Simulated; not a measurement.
mer-MoBr3(py)3 (C₁₅H₁₅Br₃MoN₃). Total charge 0; quartet. Geometry PBE-D4/def2-SVP, basis def2-TZVP.

```json
{"run": "A", "HOMO (eV)": "-4.39", "LUMO (eV)": "-3.07"}
{"run": "B", "HOMO (eV)": "-4.06", "LUMO (eV)": "-3.28"}
{"run": "C", "HOMO (eV)": "-5.33", "LUMO (eV)": "-2.36"}
{"run": "D", "HOMO (eV)": "-6.60", "LUMO (eV)": "-1.33"}
```

In the def2 sets Mo takes a core potential; there is no spin–orbit coupling. Single mean-field runs in def2-TZVP are fitted with def2-universal-jkfit.

HOMO and LUMO are taken over both spins.

**Question.** The runs used CAM-B3LYP, PBE, PBE0, r2SCAN. Estimate which is which.

**Answer.** A r2SCAN (0 % exact exchange); B PBE (0 % exact exchange); C PBE0 (25 % exact exchange); D CAM-B3LYP (range-separated). Exact exchange lowers occupied and raises empty levels; among semilocal functionals meta-GGAs tend to open the gap a little, and such runs are hard to tell apart. The gap grows from 0.78 eV (PBE) to 5.27 eV (CAM-B3LYP).

Run times: 4 timed runs behind this (inputs of 37 atoms) needed 7.5 to 10 s of wall time each, on one NVIDIA H100 GPU, with 4 threads of AMD EPYC 7R13. For example: PBE-D4/def2-TZVP single point, 9 s. The hosts and some GPUs were shared, and the program was a development build.
